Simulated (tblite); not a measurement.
Start geometry of `[SiH3]O[CH+][CH]C1CC1` [radical] from a force field or distance geometry (Å):
```
atom  x, y, z in Å
Si1    3.5533   -0.0928    0.2430
O2     2.0411   -0.7033   -0.1380
C3     0.9439    0.0718   -0.0220
C4    -0.3113   -0.5334   -0.3648
C5    -1.5433    0.2320   -0.3026
C6    -2.8108   -0.4481    0.1437
C7    -2.1455    0.5755    1.0238
H8     4.5898   -1.1277    0.0549
H9     3.8488    1.0672   -0.6330
H10    3.5609    0.3671    1.6613
H11    1.0246    1.0989    0.2960
H12   -0.3241   -1.5770   -0.6859
H13   -1.6504    0.9691   -1.0942
H14   -2.7599   -1.4862    0.4546
H15   -3.7366   -0.1637   -0.3410
H16   -1.6617    0.2212    1.9423
H17   -2.6258    1.5414    1.1384
```

Problem. What comes out of this run: tblite 0.8.0, GFN2-xTB geometry optimisation, gas phase?

Solution. 
```
atom  x, y, z in Å
Si1    3.7648   -0.1284    0.0293
O2     2.1111   -0.3067    0.2668
C3     1.0058    0.2646   -0.0588
C4    -0.2160   -0.2199    0.3630
C5    -1.4588    0.3872    0.0340
C6    -2.7068   -0.5125   -0.1476
C7    -2.6222    0.3136    1.0537
H8     4.0369   -1.4444   -0.5380
H9     4.0061    1.0070   -0.8533
H10    4.1664    0.0562    1.4201
H11    1.0506    1.1543   -0.6855
H12   -0.2199   -1.1107    0.9792
H13   -1.4146    1.2768   -0.5807
H14   -2.5498   -1.5775   -0.0690
H15   -3.3507   -0.2118   -0.9605
H16   -2.4033   -0.1551    2.0011
H17   -3.2066    1.2192    1.1229
```

The energy falls by 89.4 kJ/mol over 97 L-BFGS steps, the largest force on an atom goes from 3.47 to 0.009 eV/Å, and the atoms move by 0.742 Å rms after alignment. The bond that changes most is O2–C3 (ends: oxygen bonded to C and Si; carbon bonded to C, O and H), which shortens by 0.062 Å. Bonds longer at the end by more than 0.005 Å: 4 of 17; shorter: 10. Among the angles that change most is Si1–O2–C3, from 120.4° to 139.7°. Among the dihedrals that turn most is H12–C4–C5–C7, from 107° to 32°. Rotational constants go from 9368, 745.8, 721.0 to 12136, 677.6, 674.9 MHz. The orientation of the end geometry is arbitrary; only internal coordinates are fixed.

Its GFN2-xTB frequencies are all real (lowest 64 cm⁻¹). 3 starts were optimised and ended at 0.00, 0.00 and 2.05 kcal/mol (GFN2-xTB); the lowest of these is shown.

One conformer stands for the species.

The numbers are calculated, not measured.

Wall-clock times with 17 atoms in the input: GFN2-xTB harmonic vibrations run, 0.52 s; GFN2-xTB geometry optimisation, 0.65 s. They ran on one thread of Arm Neoverse V1. Each time covers all that its run computed. The hosts were shared with other jobs, which can slow a run.
